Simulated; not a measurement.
Basis-set extrapolation for CHBClFOS, SMILES `FC1(S)OB1Cl` (PBE0-D4/def2-TZVP geometry, frozen core, the Gaussian-basis code of the program). Multiplicity 1, RHF reference.

```json
{"": "HF", "def2-TZVPP": "-1094.610951", "def2-QZVPP": "-1094.645131"}
{"": "MP2 correlation", "def2-TZVPP": "-1.089927", "def2-QZVPP": "-1.184004"}
{"": "CCSD(T) correlation", "def2-TZVPP": "-1.171706", "def2-QZVPP": "not run"}
```

Energies in hartree. Use E(X) = E(∞) + A·exp(−7.88·√X) for Hartree–Fock and E(X) = E(∞) + B·X^(−2.97) for correlation, with X = 3 and 4, and add CCSD(T) minus MP2 of the smaller set to the MP2 limit.

Q: What is the CCSD(T) energy at the basis-set limit?

A: HF limit: -1094.645131 + (-0.034180) × 0.13774 = -1094.64984. MP2 limit: -1.184004 + (-0.094077) × 0.74074 = -1.25369. Higher-order term: -1.171706 − (-1.089927) = -0.08178. Total: -1095.98531 hartree, 127.2 kcal/mol below CCSD(T)/def2-TZVPP.

Wall times of runs on this molecule (7 atoms): PBE0-D4/def2-TZVPP single point, 14 s; MP2/def2-QZVPP single point, 48 s; PBE0-D4/def2-TZVP relaxation, 2.8 min; PBE0-D4/def2-TZVP vibrational analysis, 6.5 min. They ran on 4 threads (processor not recorded). The program was a development build.
